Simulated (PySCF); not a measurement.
Members of one series of related molecules.

All values: CAM-B3LYP/def2-SVPD (PySCF) at PBE0-D3(BJ)/def2-SVP geometries, gas phase, one conformer each. Core orbitals are frozen in the response; Δα² is half the sum of the squared differences of the principal polarisabilities. The calculation is non-relativistic, for germanium too.

Problem. Rank by vertical ionisation energy (ΔSCF), highest first.
A. `Cl[SiH2]OC1=CC=CC=C1`
B. `CO[SiH2]OC1=CC=CC=C1`
C. `c1ccc(cc1)O[SiH2]N[SiH3]`

Solution. A (8.73 eV), B (8.52 eV), C (8.38 eV).

Problem. Rank by polarisability anisotropy Δα, lowest first.
A. `[OH:1][B:2]([OH:3])[SiH2:4][O:5][c:6]1[cH:7][cH:8][cH:9][cH:10][cH:11]1` with H–O1–B2–O3 0°, O1–B2–O3–H 180°, O1–B2–Si4–O5 -179°, B2–Si4–O5–C6 178°, Si4–O5–C6–C7 0°
B. `[CH2:1]=[C:2]([CH3:3])[SiH2:4][O:5][c:6]1[cH:7][cH:8][cH:9][cH:10][cH:11]1` with C1–C2–Si4–O5 -2°, C2–Si4–O5–C6 -178°, Si4–O5–C6–C7 -1°
C. `[CH2:1]=[CH:2][CH2:3][SiH2:4][O:5][c:6]1[cH:7][cH:8][cH:9][cH:10][cH:11]1` with C1–C2–C3–Si4 101°, C2–C3–Si4–O5 173°, C3–Si4–O5–C6 -178°, Si4–O5–C6–C7 176°
D. `[Cl:1][SiH2:2][O:3][c:4]1[cH:5][cH:6][cH:7][cH:8][cH:9]1` with Cl1–Si2–O3–C4 71°, Si2–O3–C4–C5 -18°
E. `[CH3:1][O:2][SiH2:3][O:4][c:5]1[cH:6][cH:7][cH:8][cH:9][cH:10]1` with C1–O2–Si3–O4 -59°, O2–Si3–O4–C5 172°, Si3–O4–C5–C6 -167°
F. `[SiH3:1][O:2][SiH2:3][O:4][c:5]1[cH:6][cH:7][cH:8][cH:9][cH:10]1` with Si1–O2–Si3–O4 -17°, O2–Si3–O4–C5 180°, Si3–O4–C5–C6 180°

Solution. D (8.17 Å³), E (8.69 Å³), F (9.26 Å³), A (10.54 Å³), B (11.41 Å³), C (12.11 Å³).

All values together:

```json
{"SMILES": "[GeH3][O][SiH2]Oc1ccccc1", "formula": "C6H10GeO2Si", "μ (D)": "0.61", "HOMO (eV)": "-7.87", "LUMO (eV)": "0.66", "α (Å³)": "19.17", "Δα (Å³)": "9.35", "electrons": "108", "α per electron (Å³)": "0.178", "ΔSCF removal energy (eV)": "8.48"}
{"SMILES": "[SiH3]N[SiH2]Oc1ccccc1", "formula": "C6H11NOSi2", "μ (D)": "0.96", "HOMO (eV)": "-7.78", "LUMO (eV)": "0.78", "α (Å³)": "19.64", "Δα (Å³)": "10.07", "electrons": "90", "α per electron (Å³)": "0.218", "ΔSCF removal energy (eV)": "8.38"}
{"SMILES": "FC[SiH2]Oc1ccccc1", "formula": "C7H9FOSi", "μ (D)": "1.32", "HOMO (eV)": "-7.98", "LUMO (eV)": "0.63", "α (Å³)": "16.47", "Δα (Å³)": "9.12", "electrons": "82", "α per electron (Å³)": "0.201", "ΔSCF removal energy (eV)": "8.61"}
{"SMILES": "C=C(C)[SiH2]Oc1ccccc1", "formula": "C9H12OSi", "μ (D)": "1.00", "HOMO (eV)": "-7.79", "LUMO (eV)": "0.73", "α (Å³)": "20.04", "Δα (Å³)": "11.41", "electrons": "88", "α per electron (Å³)": "0.228", "ΔSCF removal energy (eV)": "–"}
{"SMILES": "[SiH3]O[SiH2]Oc1ccccc1", "formula": "C6H10O2Si2", "μ (D)": "0.54", "HOMO (eV)": "-7.93", "LUMO (eV)": "0.67", "α (Å³)": "18.65", "Δα (Å³)": "9.26", "electrons": "90", "α per electron (Å³)": "0.207", "ΔSCF removal energy (eV)": "8.55"}
{"SMILES": "OB(O)[SiH2]Oc1ccccc1", "formula": "C6H9BO3Si", "μ (D)": "0.41", "HOMO (eV)": "-7.93", "LUMO (eV)": "0.60", "α (Å³)": "17.92", "Δα (Å³)": "10.54", "electrons": "88", "α per electron (Å³)": "0.204", "ΔSCF removal energy (eV)": "–"}
{"SMILES": "C=CC[SiH2]Oc1ccccc1", "formula": "C9H12OSi", "μ (D)": "0.56", "HOMO (eV)": "-7.80", "LUMO (eV)": "0.77", "α (Å³)": "20.29", "Δα (Å³)": "12.11", "electrons": "88", "α per electron (Å³)": "0.231", "ΔSCF removal energy (eV)": "–"}
{"SMILES": "Cl[SiH2]Oc1ccccc1", "formula": "C6H7ClOSi", "μ (D)": "1.25", "HOMO (eV)": "-8.10", "LUMO (eV)": "0.58", "α (Å³)": "16.29", "Δα (Å³)": "8.17", "electrons": "82", "α per electron (Å³)": "0.199", "ΔSCF removal energy (eV)": "8.73"}
{"SMILES": "CO[SiH2]Oc1ccccc1", "formula": "C7H10O2Si", "μ (D)": "1.06", "HOMO (eV)": "-7.89", "LUMO (eV)": "0.70", "α (Å³)": "16.78", "Δα (Å³)": "8.69", "electrons": "82", "α per electron (Å³)": "0.205", "ΔSCF removal energy (eV)": "8.52"}
```

Conformers: `[GeH3:1][O:2][SiH2:3][O:4][c:5]1[cH:6][cH:7][cH:8][cH:9][cH:10]1` with Ge1–O2–Si3–O4 0°, O2–Si3–O4–C5 180°, Si3–O4–C5–C6 179°; `[SiH3:1][NH:2][SiH2:3][O:4][c:5]1[cH:6][cH:7][cH:8][cH:9][cH:10]1` with Si1–N2–Si3–O4 84°, N2–Si3–O4–C5 -179°, Si3–O4–C5–C6 0°; `[F:1][CH2:2][SiH2:3][O:4][c:5]1[cH:6][cH:7][cH:8][cH:9][cH:10]1` with F1–C2–Si3–O4 180°, C2–Si3–O4–C5 180°, Si3–O4–C5–C6 180°; `[CH2:1]=[C:2]([CH3:3])[SiH2:4][O:5][c:6]1[cH:7][cH:8][cH:9][cH:10][cH:11]1` with C1–C2–Si4–O5 -2°, C2–Si4–O5–C6 -178°, Si4–O5–C6–C7 -1°; `[SiH3:1][O:2][SiH2:3][O:4][c:5]1[cH:6][cH:7][cH:8][cH:9][cH:10]1` with Si1–O2–Si3–O4 -17°, O2–Si3–O4–C5 180°, Si3–O4–C5–C6 180°; `[OH:1][B:2]([OH:3])[SiH2:4][O:5][c:6]1[cH:7][cH:8][cH:9][cH:10][cH:11]1` with H–O1–B2–O3 0°, O1–B2–O3–H 180°, O1–B2–Si4–O5 -179°, B2–Si4–O5–C6 178°, Si4–O5–C6–C7 0°; `[CH2:1]=[CH:2][CH2:3][SiH2:4][O:5][c:6]1[cH:7][cH:8][cH:9][cH:10][cH:11]1` with C1–C2–C3–Si4 101°, C2–C3–Si4–O5 173°, C3–Si4–O5–C6 -178°, Si4–O5–C6–C7 176°; `[Cl:1][SiH2:2][O:3][c:4]1[cH:5][cH:6][cH:7][cH:8][cH:9]1` with Cl1–Si2–O3–C4 71°, Si2–O3–C4–C5 -18°; `[CH3:1][O:2][SiH2:3][O:4][c:5]1[cH:6][cH:7][cH:8][cH:9][cH:10]1` with C1–O2–Si3–O4 -59°, O2–Si3–O4–C5 172°, Si3–O4–C5–C6 -167°.

A dash marks a removal energy that wasn't run or isn't settled.

Problem. How closely does the mean polarisability follow the number of electrons in this set?

Solution. The correlation coefficient is 0.53; α per electron runs from 0.178 to 0.231 Å³.

Timing: 9 timed runs behind this (TDDFT CAM-B3LYP/def2-SVPD; inputs of 16 to 23 atoms) took 2.9 to 10 min of wall time each (median 5.8 min), on one thread of various Arm Neoverse and Intel Xeon processors. The hosts were shared with other jobs, which can slow a run.
